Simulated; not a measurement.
Reactions of CH₅BClFSi, SMILES `BC[SiH](F)Cl`.

Isolated molecules relaxed with PBE0-D4/def2-TZVP; ΔE leaves out vibrations. CCSD(T)/CBS is the MP2 limit (def2-TZVPP, def2-QZVPP) plus CCSD(T) − MP2 in def2-TZVPP, frozen cores. This one scheme is used for every species, atoms too. DFT in def2-TZVPP. B3LYP here is the variant with VWN-RPA as its local correlation; programs differ in this. Open shells (•) are unrestricted, without spin–orbit coupling. Spin–orbit coupling would lower the free atoms: a little for B, C, Cl, F, Si. Bonds to Ge, Zn are less sure, by a few kJ/mol each and by 10 to 20 or more in all where they break to atoms, as the def2 sets lack core-valence functions. Scalar relativity is left out up to krypton. Each species was taken in one conformer, which may not be the lowest.

```
                                                              reaction  B3LYP-D4 (eV)  B2PLYP (eV)  CCSD(T)/CBS(def2) (eV)
                            `BC[SiH](F)Cl` + CH₄ → `BC[SiH](C)F` + HCl           1.11         1.12                    1.09
                               `BC[SiH](F)Cl` + H₂ → `BC[SiH2]F` + HCl           0.93         0.90                    0.94
                                    `BC[SiH](F)Cl` → `BCCl` + `F[SiH]`           4.05         4.08                    4.20
        `BC[SiH](F)Cl` + `[NH2][GeH3]` → `F[SiH](Cl)[NH][GeH3]` + `BC`          -0.68        -0.69                   -0.67
   `BC[SiH](F)Cl` + `N=C(O)[SiH3]` → `B/N=C(/O)[SiH3]` + `C[SiH](F)Cl`          -1.11        -1.07                   -0.96
       `BC[SiH](F)Cl` + `C[CH2][ZnH]` → `BC[CH2][ZnH]` + `C[SiH](F)Cl`           0.15         0.15                    0.15
                              `BC[SiH](F)Cl` + H₂ → `BC[SiH2]Cl` + H–F           1.34         1.33                    1.30
                      `BC[SiH](F)Cl` → B• + C• + Cl• + F• + 5 H• + Si•          38.08        37.78                   38.18
`BC[SiH](F)Cl` + `[NH2][GeH2][Cl]` → `F[SiH](Cl)[NH][GeH2][Cl]` + `BC`          -0.59        -0.57                   -0.58
                     `BC[SiH](F)Cl` + `CCCO` → `BOCCC` + `C[SiH](F)Cl`          -1.48        -1.49                   -1.42
```

Largest T1 diagnostic: 0.015, for `B/N=C(/O)[SiH3]`.

Wall-clock times of runs on species here (2 to 14 atoms): PBE0-D4/def2-TZVPP single point (22 runs), 0.05 to 13 s each on 2 to 4 threads, plus one NVIDIA H100 GPU for one of the runs; B3LYP-D4/def2-TZVPP single point (22 runs), 0.1 to 9.5 s each on 2 to 4 threads, plus one NVIDIA H100 GPU for one of the runs; MP2/def2-QZVPP single point (14 runs), 6.5 to 44 s each on 2 to 4 threads, plus one NVIDIA H100 GPU for one of the runs; PBE0-D4/def2-TZVP vibrational analysis (17 runs), 0.15 s to 2.9 min each on 2 to 4 threads. They ran on various AMD EPYC, Arm Neoverse and Intel Xeon processors (where recorded). Some hosts and some GPUs were shared, and the program was a development build.
